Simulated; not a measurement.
Db8+, 97 electrons, occupied as [Xe] 4f14 5d10 5f11 6p6 6d2 (not the ground configuration).

Calculated with a radial shooting solver on a logarithmic mesh with Libxc functionals: Dirac Kohn-Sham, HCTH/407, spin-unpolarised, spherical densities, finite nucleus; open shells fill j = l - 1/2 first; Fermi nuclear charge, rms radius 5.96 fm (estimated from 0.836 A^(1/3) + 0.57 fm).

Energy parts (eV):
total: -1080665.91
kinetic: 1444915.46
electron-nucleus: -2889728.83
Hartree: 381298.53
exchange-correlation: -17151.07

Orbitals (lengths in bohr, moments of r in powers of bohr):
| orbital | occ. | eigenvalue (eV) | <r^4> | <r> | small-component weight |
|---|---|---|---|---|---|
| 1s1/2 | 2 | -161171.9 | 9.357e-08 | 0.01107 | 1.75e-01 |
| 2s1/2 | 2 | -31882.89 | 0.00001174 | 0.04548 | 4.24e-02 |
| 2p1/2 | 2 | -30969.37 | 6.344e-06 | 0.03592 | 4.28e-02 |
| 2p3/2 | 4 | -23400.41 | 0.00001575 | 0.04809 | 3.39e-02 |
| 3s1/2 | 2 | -8481.917 | 0.0004182 | 0.1195 | 1.48e-02 |
| 3p1/2 | 2 | -8045.604 | 0.0003430 | 0.1111 | 1.49e-02 |
| 3p3/2 | 4 | -6242.001 | 0.0006615 | 0.1328 | 1.22e-02 |
| 3d3/2 | 4 | -5556.188 | 0.0004038 | 0.1136 | 1.21e-02 |
| 3d5/2 | 6 | -5223.693 | 0.0004810 | 0.1197 | 1.15e-02 |
| 4s1/2 | 2 | -2425.000 | 0.007983 | 0.2569 | 5.66e-03 |
| 4p1/2 | 2 | -2216.908 | 0.007814 | 0.2529 | 5.58e-03 |
| 4p3/2 | 4 | -1715.736 | 0.01386 | 0.2935 | 4.55e-03 |
| 4d3/2 | 4 | -1388.840 | 0.01348 | 0.2858 | 4.33e-03 |
| 4d5/2 | 6 | -1302.579 | 0.01559 | 0.2970 | 4.10e-03 |
| 4f5/2 | 6 | -871.5901 | 0.01358 | 0.2775 | 3.76e-03 |
| 4f7/2 | 8 | -846.8978 | 0.01454 | 0.2828 | 3.66e-03 |
| 5s1/2 | 2 | -683.1108 | 0.1221 | 0.5146 | 2.06e-03 |
| 5p1/2 | 2 | -593.6775 | 0.1367 | 0.5262 | 1.95e-03 |
| 5p3/2 | 4 | -456.7169 | 0.2417 | 0.6075 | 1.55e-03 |
| 5d3/2 | 4 | -325.2129 | 0.3371 | 0.6506 | 1.33e-03 |
| 5d5/2 | 6 | -304.8327 | 0.3923 | 0.6759 | 1.25e-03 |
| 5f5/2 | 6 | -152.7193 | 0.9538 | 0.8107 | 8.56e-04 |
| 5f7/2 | 5 | -148.7762 | 1.032 | 0.8269 | 8.26e-04 |
| 6s1/2 | 0 | -203.3309 | 2.086 | 1.052 | 6.07e-04 |
| 6p1/2 | 2 | -172.0051 | 2.741 | 1.122 | 5.34e-04 |
| 6p3/2 | 4 | -141.9700 | 4.856 | 1.298 | 4.10e-04 |
| 6d3/2 | 2 | -101.5264 | 9.650 | 1.529 | 2.99e-04 |
| 6d5/2 | 0 | -97.8953 | 11.02 | 1.582 | 2.82e-04 |
| 6f5/2 | 0 | -59.6792 | 41.24 | 2.197 | 1.59e-04 |
| 6f7/2 | 0 | -59.1164 | 43.07 | 2.222 | 1.56e-04 |
| 7p1/2 | 0 | -76.5840 | 39.84 | 2.223 | 1.71e-04 |
| 7p3/2 | 0 | -68.0399 | 60.78 | 2.477 | 1.44e-04 |
| 7d3/2 | 0 | -53.1387 | 113.5 | 2.877 | 1.18e-04 |
| 7d5/2 | 0 | -51.8763 | 124.1 | 2.940 | 1.16e-04 |

The highest occupied level is 6d3/2 at -101.53 eV. The configuration is held as typed, so some empty levels lie below it. The electron density at the nucleus is 1.875e+07 e/bohr^3. The density falls to 0.001 e/bohr^3 at r = 2.87 bohr.

The run behind this needed 0.29 s (wall time) on one thread (processor not recorded).
